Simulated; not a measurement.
U4+, 88 electrons, occupied as [Rn] 6f2 (not the ground configuration).

All-electron calculation, Dirac Kohn-Sham, LDA (Slater exchange, Perdew-Wang correlation), spin-unpolarised, spherical densities, finite nucleus; open shells fill j = l - 1/2 first; Fermi nuclear charge, rms radius 5.8571 fm. Program: a radial shooting solver on a logarithmic mesh with Libxc functionals.

Energy parts (eV):
part                       energy
total                  -763172.86
kinetic                 932910.37
electron-nucleus      -1963346.54
Hartree                 279832.69
exchange-correlation    -12569.38

Orbitals (lengths in bohr, moments of r in powers of bohr):
orbital  occ.  eigenvalue (eV)      <r>
1s1/2       2        -115618.1  0.01367
2s1/2       2        -21644.52  0.05659
2p1/2       2        -20902.01  0.04578
2p3/2       4        -17079.50  0.05601
3s1/2       2        -5508.109   0.1473
3p1/2       2        -5164.383   0.1383
3p3/2       4        -4283.876   0.1567
3d3/2       4        -3728.523   0.1351
3d5/2       6        -3549.676   0.1405
4s1/2       2        -1446.091   0.3203
4p1/2       2        -1290.253   0.3184
4p3/2       4        -1060.333   0.3551
4d3/2       4        -809.1080   0.3517
4d5/2       6        -766.7853   0.3627
4f5/2       6        -436.4442   0.3519
4f7/2       8        -425.4082   0.3573
5s1/2       2        -366.4027   0.6663
5p1/2       2        -305.4376   0.6921
5p3/2       4        -250.2326   0.7698
5d3/2       4        -159.9022   0.8566
5d5/2       6        -151.5495   0.8830
6s1/2       2         -97.6897    1.401
6p1/2       2         -78.2651    1.525
6p3/2       4         -66.8634    1.697
6f5/2       2         -19.8556    3.514
6f7/2       0         -19.7040    3.545

The highest occupied level is 6f5/2 at -19.856 eV. Summed over all electrons, <r^2> = 68.49 bohr^2, which gives a Langevin (diamagnetic) susceptibility term of -54.2 x 10^-6 cm^3/mol. The density falls to 0.001 e/bohr^3 at r = 4.87 bohr. The electron density at the nucleus is 6.109e+06 e/bohr^3.

The run behind this took 0.13 s (wall time) on one thread (processor not recorded).
